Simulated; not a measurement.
Exchange energies: the exact (Fock) value of the Kohn-Sham orbitals and density-functional approximations, as 100 (|E| - |E exact|)/|E exact|, negative where the magnitude is too small. Species: Cu [Ar] 3d10 4s1; B2+ [He] 2s1; Ba45+ [Ne] 3s1; C4+ [He]; Hg+ [Xe] 4f14 5d10 6s1. Calculated with a radial shooting solver on a logarithmic mesh with Libxc functionals: non-relativistic Kohn-Sham, PBE, spin-polarised, spherical densities, point nucleus. Every spin shell is full or empty, so the densities are truly spherical. Functionals are evaluated on that one density, not self-consistently.

functional             Cu       B2+     Ba45+       C4+       Hg+
exact (hartree)  -65.5486  -3.21950  -95.3595  -3.51491  -344.931
LDA                 -5.62    -13.35     -7.85    -14.09     -3.78
PBEsol              -2.27     -5.58     -3.57     -6.09     -1.78
revPBE              +0.29     +0.09     -0.37     -0.31     -0.24
PW91                +0.50     -0.93     -0.39     -1.47     +0.06
PW86                +0.68     +0.49     +0.07     +0.01     -0.37
OPTX                +1.11     -0.10     +0.11     -0.39     +1.91
WC                  -0.60     -3.29     -1.75     -3.77     -0.61
EV93                +0.71     +4.49     +0.80     +4.10     -0.50
SCAN                +0.59     -0.06     +0.20     +0.16     +0.07
r2SCAN              +0.34     -0.10     -0.12     +0.16     -0.16
Tao-Mo              -0.11     +0.52     -0.57     +0.22     -0.82
TASK                -2.40     -1.38     -2.65     +0.16     -1.81
MVS                 +0.32     -0.17     -0.41     +0.18     +0.09

Timing: 5 timed runs behind this took 0.11 to 0.42 s of wall time each (median 0.15 s), on one thread (processor not recorded).
